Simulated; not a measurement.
Steps of a relaxation of `NC(F)(F)N[SiH3]` with RKS PBE0-D4/def2-TZVP.

```sh
$ dft run in.yaml --threads 4 --pin off --events-out ev --progress --plain --max-ram 10444MiB
```

```yaml
crystal:
  periodic: [false, false, false]
  atoms:
    - {symbol: N, position_ang: [-0.438665, -1.438841, -0.050352]}
    - {symbol: C, position_ang: [-0.696316, -0.338006, 0.809679]}
    - {symbol: F, position_ang: [-0.056020, -0.611390, 2.011601]}
    - {symbol: F, position_ang: [-2.034188, -0.205069, 1.178625]}
    - {symbol: N, position_ang: [-0.268219, 0.852151, 0.204518]}
    - {symbol: Si, position_ang: [1.137588, 0.887862, -0.866753]}
    - {symbol: H, position_ang: [-1.084357, -1.445047, -0.847124]}
    - {symbol: H, position_ang: [-0.499830, -2.326767, 0.458387]}
    - {symbol: H, position_ang: [-0.592299, 1.701010, 0.673480]}
    - {symbol: H, position_ang: [1.439494, 2.355153, -1.009968]}
    - {symbol: H, position_ang: [0.833269, 0.330764, -2.229179]}
    - {symbol: H, position_ang: [2.336542, 0.183180, -0.299015]}
basis:
  gaussian: {orbitals: def2-TZVP}
hamiltonian: {xc: pbe0, dispersion: d4}
relax: {f_tol: 0.005, max_steps: 150}
```

Positions (Å) and forces (eV/Å) along the path, 9 of 9 steps:

```xyz
12
step=1 energy=-17418.4815 eV
N    -0.439   -1.439   -0.050   -0.503   -0.219    0.151
C    -0.696   -0.338    0.810    0.020    0.077   -0.012
F    -0.056   -0.611    2.012   -0.355    0.152   -0.554
F    -2.034   -0.205    1.179    0.678   -0.097   -0.145
N    -0.268    0.852    0.205    0.113    0.027    0.156
Si    1.138    0.888   -0.867   -0.202    0.073    0.183
H    -1.084   -1.445   -0.847    0.373    0.058    0.499
H    -0.500   -2.327    0.458    0.020    0.555   -0.274
H    -0.592    1.701    0.673    0.222   -0.556   -0.277
H     1.439    2.355   -1.010   -0.082   -0.317    0.043
H     0.833    0.331   -2.229    0.025    0.101    0.339
H     2.337    0.183   -0.299   -0.308    0.146   -0.108
12
step=2 energy=-17418.5297 eV
N    -0.434   -1.435   -0.053   -0.192   -0.056    0.074
C    -0.686   -0.335    0.797   -0.037    0.021    0.098
F    -0.052   -0.603    1.993   -0.127    0.069   -0.231
F    -2.015   -0.206    1.166    0.266   -0.049   -0.072
N    -0.264    0.849    0.197    0.158   -0.020   -0.034
Si    1.134    0.889   -0.861   -0.222    0.002    0.148
H    -1.076   -1.437   -0.840    0.116    0.028    0.110
H    -0.505   -2.310    0.456    0.019    0.151   -0.070
H    -0.580    1.686    0.669    0.052   -0.148   -0.062
H     1.427    2.343   -1.001   -0.003   -0.081   -0.002
H     0.817    0.323   -2.200    0.027    0.036    0.071
H     2.310    0.182   -0.290   -0.056    0.047   -0.032
12
step=3 energy=-17418.5362 eV
N    -0.436   -1.435   -0.050   -0.030   -0.005    0.000
C    -0.683   -0.336    0.795   -0.038   -0.041    0.072
F    -0.053   -0.599    1.987   -0.002    0.017   -0.024
F    -2.006   -0.207    1.161    0.013   -0.001   -0.007
N    -0.261    0.845    0.197    0.090    0.011   -0.070
Si    1.126    0.887   -0.858   -0.049    0.011    0.042
H    -1.067   -1.432   -0.840    0.013    0.008   -0.019
H    -0.513   -2.305    0.458    0.008   -0.009    0.004
H    -0.573    1.678    0.670   -0.011    0.013    0.013
H     1.423    2.335   -1.003   -0.004    0.015   -0.001
H     0.816    0.324   -2.194   -0.002   -0.010   -0.010
H     2.304    0.189   -0.289    0.011   -0.008    0.000
12
step=4 energy=-17418.5363 eV
N    -0.439   -1.438   -0.048   -0.010   -0.034   -0.014
C    -0.683   -0.339    0.796   -0.006    0.060    0.094
F    -0.056   -0.601    1.990   -0.003   -0.015   -0.033
F    -2.005   -0.200    1.158   -0.024   -0.025    0.002
N    -0.254    0.842    0.200    0.063   -0.021   -0.074
Si    1.128    0.890   -0.858   -0.037    0.008    0.037
H    -1.066   -1.431   -0.840    0.005    0.011   -0.031
H    -0.521   -2.309    0.457    0.007   -0.011    0.018
H    -0.573    1.673    0.671   -0.007    0.034    0.013
H     1.419    2.339   -1.007   -0.003    0.016    0.000
H     0.818    0.323   -2.193   -0.004   -0.012   -0.013
H     2.309    0.197   -0.292    0.019   -0.011    0.001
12
step=5 energy=-17418.5368 eV
N    -0.439   -1.438   -0.047   -0.008   -0.015   -0.008
C    -0.683   -0.338    0.797    0.003    0.008    0.021
F    -0.057   -0.602    1.990   -0.001   -0.002   -0.006
F    -2.006   -0.201    1.158   -0.008   -0.001    0.004
N    -0.252    0.842    0.201   -0.011   -0.009    0.006
Si    1.128    0.890   -0.857    0.003   -0.002   -0.007
H    -1.060   -1.427   -0.845    0.009    0.005   -0.008
H    -0.525   -2.310    0.457    0.001    0.000    0.005
H    -0.571    1.674    0.670    0.001    0.010    0.000
H     1.414    2.340   -1.007    0.003    0.001   -0.002
H     0.816    0.318   -2.190    0.000    0.001   -0.007
H     2.312    0.197   -0.295    0.008    0.004    0.002
12
step=6 energy=-17418.5368 eV
N    -0.437   -1.437   -0.046   -0.003   -0.003   -0.002
C    -0.683   -0.338    0.799   -0.004    0.008    0.029
F    -0.061   -0.604    1.994   -0.002   -0.006   -0.007
F    -2.007   -0.201    1.157   -0.008   -0.001    0.001
N    -0.249    0.843    0.206    0.001   -0.028   -0.016
Si    1.127    0.887   -0.857    0.003    0.024    0.001
H    -1.048   -1.420   -0.851    0.001    0.004   -0.003
H    -0.531   -2.309    0.454    0.003   -0.002    0.002
H    -0.570    1.675    0.675    0.004    0.008   -0.001
H     1.408    2.338   -1.014    0.005   -0.003   -0.003
H     0.812    0.311   -2.187   -0.002   -0.001   -0.003
H     2.316    0.201   -0.297    0.002    0.000    0.002
12
step=7 energy=-17418.5369 eV
N    -0.439   -1.438   -0.045   -0.002   -0.002    0.001
C    -0.684   -0.339    0.800    0.007   -0.005   -0.010
F    -0.061   -0.606    1.994   -0.002    0.002    0.001
F    -2.007   -0.201    1.159    0.003    0.005    0.002
N    -0.248    0.841    0.206   -0.014   -0.005    0.009
Si    1.127    0.889   -0.857    0.011    0.005   -0.006
H    -1.049   -1.420   -0.851    0.002    0.001    0.003
H    -0.533   -2.311    0.455   -0.001    0.002   -0.002
H    -0.569    1.674    0.673    0.004    0.002   -0.003
H     1.410    2.339   -1.016   -0.006    0.000    0.002
H     0.813    0.312   -2.188    0.001   -0.001    0.003
H     2.318    0.205   -0.296   -0.003   -0.003   -0.001
12
step=8 energy=-17418.5369 eV
N    -0.440   -1.439   -0.045    0.001    0.000    0.003
C    -0.683   -0.339    0.800    0.004   -0.002   -0.010
F    -0.061   -0.606    1.994    0.001    0.000    0.003
F    -2.006   -0.200    1.159   -0.001    0.002    0.002
N    -0.248    0.840    0.205   -0.007   -0.001    0.005
Si    1.128    0.889   -0.857   -0.001   -0.004   -0.001
H    -1.049   -1.420   -0.851    0.000    0.000    0.000
H    -0.535   -2.312    0.455   -0.002    0.000   -0.001
H    -0.569    1.674    0.672    0.002    0.001   -0.002
H     1.407    2.340   -1.015    0.000    0.000    0.001
H     0.815    0.311   -2.188    0.001    0.001    0.000
H     2.318    0.205   -0.296    0.001    0.002    0.000
12
step=9 energy=-17418.5369 eV
N    -0.440   -1.439   -0.045    0.001    0.001    0.002
C    -0.683   -0.339    0.800    0.000   -0.001   -0.004
F    -0.060   -0.606    1.994    0.002    0.000    0.001
F    -2.006   -0.199    1.160   -0.001    0.000    0.001
N    -0.248    0.840    0.205   -0.002   -0.001    0.001
Si    1.128    0.889   -0.857   -0.001    0.000    0.001
H    -1.050   -1.420   -0.851    0.000    0.000   -0.001
H    -0.537   -2.312    0.455   -0.001    0.000    0.000
H    -0.569    1.673    0.671    0.001    0.000    0.000
H     1.406    2.341   -1.015    0.001    0.000   -0.001
H     0.816    0.311   -2.188    0.001    0.000    0.000
H     2.319    0.207   -0.296    0.000    0.000    0.000
```

Hardware: 4 threads of an Intel Xeon on a shared host. Wall time 92 s, peak host memory 0.66 GiB.
